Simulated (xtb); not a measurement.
The aim was a calculation of Na, charge -1, singlet (GFN-xTB shapes and energies of metal compounds can be far from the true ones), atoms displaced at random by about 0.06 Å a coordinate with GFN2-xTB (xtb 6.7.1).

Here is a job for xtb.
```
$ xtb mol.xyz --gfn 2 --chrg -1 --uhf 0 --ohess --alpb waer --json

# file mol.xyz
1

Na    -0.01332954    -0.01768509     0.04701933
```

Output, abridged:

```
   ID    Z sym.   atoms
    1   11 Na     1

           -------------------------------------------------
          |                Calculation Setup                |
           -------------------------------------------------

########################################################################
[ERROR] Program stopped due to fatal error
-2- Could not setup defaults
-1- solv_model_loadInternalParam: solvent: 'waer' is not parametrized
########################################################################
```

Problem. What went wrong, and how is it mended?

Solution. The solvent name is misspelt. The program stops before any SCF cycle: `-1- solv_model_loadInternalParam: solvent: 'waer' is not parametrized`. Mend: a solvent from the ALPB list, or none as in the mended run.
```diff
-$ xtb mol.xyz --gfn 2 --chrg -1 --uhf 0 --ohess --alpb waer --json
+$ xtb mol.xyz --gfn 2 --chrg -1 --uhf 0 --ohess --json
```
The mended run converges to -0.25862 Eh.
